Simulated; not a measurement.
Results at the PBE0-D4/def2-TZVP geometry: HOMO–LUMO gap (B3LYP/def2-TZVPP) 7.21 eV; size of the dipole moment (ωB97M-V/def2-TZVPP) 0.64 D; HOMO energy (PBE/def2-TZVPP) -6.35 eV.

Each molecule was computed in one conformer, which needn't be the lowest.

Question: Which molecule gave them?
A. `C=NC(=C)F`
B. `[SiH3]OC([SiH3])S`
C. `C[SiH](S)O[SiH3]`
D. `O[SiH2]C[SiH2]S`

Answer: C. The others give `O[SiH2]C[SiH2]S`: 6.71, 2.39, -6.15; `C=NC(=C)F`: 5.37, 0.74, -6.34; `[SiH3]OC([SiH3])S`: 6.70, 0.33, -6.15.

B3LYP here is the variant with VWN-RPA as its local correlation; programs differ in this.

Wall-clock time of a run on species here: PBE0-D4/def2-TZVP vibrational analysis, 3.1 min. It ran on 2 threads of Intel Xeon Platinum 8259CL. Shared host; development build.
